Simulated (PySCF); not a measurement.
## Structure elucidation problem

An unknown has the formula C₆H₈NOP. Its calculated NMR data are:

¹H NMR (600 MHz, computed): δ 10.35 (m, 1H), 9.00 (m, 1H), 4.27 (s, 3H), 2.37 (s, 3H).

¹³C{¹H} NMR (computed): δ 209.4 (C), 185.4 (CH), 155.5 (CH), 126.8 (C), 59.2 (CH3), 18.3 (CH3).

- NMR shieldings at PBE0/pcSseg-1/GIAO
- structure optimised with GFN2-xTB
- code: PySCF
- non-relativistic Hamiltonian, in vacuum, fast rotation and ring inversion assumed for equivalent nuclei, one conformer

Referencing at the same level of theory: ¹H (31.72 ppm) and ¹³C (186.93 ppm) vs TMS.

Q: Choose the structure that fits.
A. CC(=O)c1pccn1C
B. COc1nccpc1C
C. COc1cnc(C)cp1
D. COc1pcncc1C
E. CO/C=P\n1cccc1
F. C[P@@H](=O)c1ccccn1

A: D. 

6 carbon signals for 6 carbons: no two carbons are equivalent. Carbon types of the structure: 2 × C, 2 × CH, 2 × CH3, which accounts for all hydrogens. δC 209.4: aromatic carbon bearing oxygen; σ withdrawal by the attached heteroatom moves it downfield of the ring CH carbons. δC 185.4, 155.5: aromatic CH next to a ring nitrogen; the adjacent pyridine-type nitrogen withdraws density from it. δC 126.8: substituted aromatic carbon. δH 10.35, 9.00: hydrogen on an aromatic CH next to a ring nitrogen; ring current plus the neighbouring ring nitrogen. δH 4.27: hydrogen on a methyl carbon bonded to O; its carbon carries O, hence the downfield position.

The others: CC(=O)c1pccn1C has carbons computed at 195.4, 165.9, 141.5, 138.5, 42.5, 31.0; C[P@@H](=O)c1ccccn1 would give 6 signals for carbon-bound and other non-exchanging H, not 4; CO/C=P\n1cccc1 would give 4 carbon signals, not 6; COc1cnc(C)cp1 has carbons computed at 195.0, 158.4, 149.5, 147.2, 60.1, 29.3; COc1nccpc1C has carbons computed at 169.3, 159.8, 155.1, 145.0, 55.6, 23.9.

Splittings by ³¹P in the carbon and heteronuclear signals aren't shown, as no couplings were computed. Shifts are as computed. Against solution values, carbons near 30 ppm lie about +3 ppm off and those near 130 ppm about +5 ppm. Of 1211 compounds with measured shifts, 218 miss one by over three times the rms of a fit or turn the order of signals round; such compounds aren't used in these exercises. Multiplicities follow the n + 1 count of equivalent neighbours, as no J values were calculated; m marks all less simple cases, F and P coupling included.

Run times: 6 timed runs behind this (PBE0/pcSseg-1 NMR shielding; inputs of 17 atoms) took 26 to 96 s of wall time each (median 44 s), on one thread of Arm Neoverse V1 or Arm Neoverse V2 (where recorded). Some hosts were shared with other jobs.
